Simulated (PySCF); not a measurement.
One of the candidates below gave these computed data.

All candidates are C7H10.

- UV, strongest line: among the 8 lowest singlet transitions: S2 at 6.08 eV (204 nm, f = 0.310) [TDDFT CAM-B3LYP/def2-SVPD]
- Dipole: 0.33 D [CAM-B3LYP/def2-SVPD]
- Polarisability: 86.2 au [CAM-B3LYP/def2-SVPD]
- Rotational structure: rotational constants A, B, C: 3.221, 2.349, 1.847 GHz [GFN2-xTB]
- UV, first state: lowest singlet excitation: 5.59 eV (222 nm, f = 0.231) [TDDFT CAM-B3LYP/def2-SVPD]
- Triplet: lowest triplet excitation (Tamm–Dancoff): 3.23 eV [TDA CAM-B3LYP/def2-SVPD]

The electronic properties come from PySCF, for the isolated species, density fitting. Levels stand in brackets. Isolated species at its GFN2-xTB geometry (one conformer only).

Task: Which candidate is it?
A. `C1=C[C@H]2CC[C@@H]1C2`
B. `C=CC(C=C)C=C`
C. `C=CC(=C)C(=C)C`

Result: C. It is `C=CC(=C)C(=C)C`. Numbering: `[CH2:1]=[CH:2][C:3](=[CH2:4])[C:5](=[CH2:6])[CH3:7]`. Its formula, C7H10, gives 3 degrees of unsaturation: 0 rings and 3 π bonds in the structure found. The optimised geometry has point group C1 and is an asymmetric top.

The others, at the same levels:
- `C=CC(C=C)C=C` fails: its computed lowest singlet excitation is 6.83 eV (182 nm, f = 0.114) (against 5.59 eV), lowest triplet excitation (Tamm–Dancoff) is 4.40 eV (against 3.23 eV) and strongest line among the 8 lowest singlet transitions is S2 at 6.84 eV (181 nm, f = 0.374) (against S2 at 6.08 eV).
- `C1=C[C@H]2CC[C@@H]1C2` fails: its computed lowest singlet excitation is 6.66 eV (186 nm, f = 0.126) (against 5.59 eV), lowest triplet excitation (Tamm–Dancoff) is 4.18 eV (against 3.23 eV) and static isotropic polarisability is 72.9 au (against 86.2 au).

Each candidate is one conformer, not necessarily the lowest. Dipoles, sizes and rotational constants follow the conformer. The torsions of the flexible species, by atom-mapped SMILES:
- `[CH2:1]=[CH:2][C:3](=[CH2:4])[C:5](=[CH2:6])[CH3:7]`: C1–C2–C3–C4 -179°, C2–C3–C5–C6 81°
- `[CH2:1]=[CH:2][CH:3]([CH:4]=[CH2:5])[CH:6]=[CH2:7]`: C1–C2–C3–C4 117°, C2–C3–C4–C5 131°, C2–C3–C6–C7 123°

The conformers of `C1=C[C@H]2CC[C@@H]1C2` aren't listed.

Cost: 3 timed runs behind this (TDDFT CAM-B3LYP/def2-SVPD; inputs of 17 atoms) took 39 to 70 s of wall time each, on one thread (processor not recorded).
